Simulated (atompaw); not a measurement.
# Building the PAW (atompaw) potential for Pb (PBE, scalar-relativistic).

```json
{
  "Element": "Pb",
  "Generator": "atompaw 4.2.0.5",
  "Type": "PAW",
  "Functional": "PBE",
  "Relativity": "scalar-relativistic",
  "Frozen core": "[Xe] 4f14",
  "Valence charge": "14",
  "Reference configuration": "5d10 6s2 6p2",
  "Partial waves": "6s (bound): rc 2.35 bohr; 6s channel at 1.75 Ry: rc 1.70 bohr; 6p (bound): rc 2.35 bohr; 6p channel at 1.8 Ry: rc 2.35 bohr; 5d (bound): rc 2.30 bohr; 5d channel at 0.05 Ry: rc 2.30 bohr",
  "Local potential": "bessel scheme, radius 1.65 bohr",
  "Core correction": "smooth core density matched at 1.75 bohr",
  "Augmentation charge": "sinc compensation charge, radius 2.10 bohr; PAW radius 2.35 bohr; waves and projectors: modrrkj vanderbiltortho"
}
```

(1) Does this generation succeed?

Results:

(1) No. atompaw 4.2.0.5 stopped with "atompaw: The overlap operator has at least one negative eigenvalue!": the overlap operator built from these waves and projectors is not positive definite.

Run time: the atompaw run behind this lasted 15 s of wall time on one thread (processor not recorded).
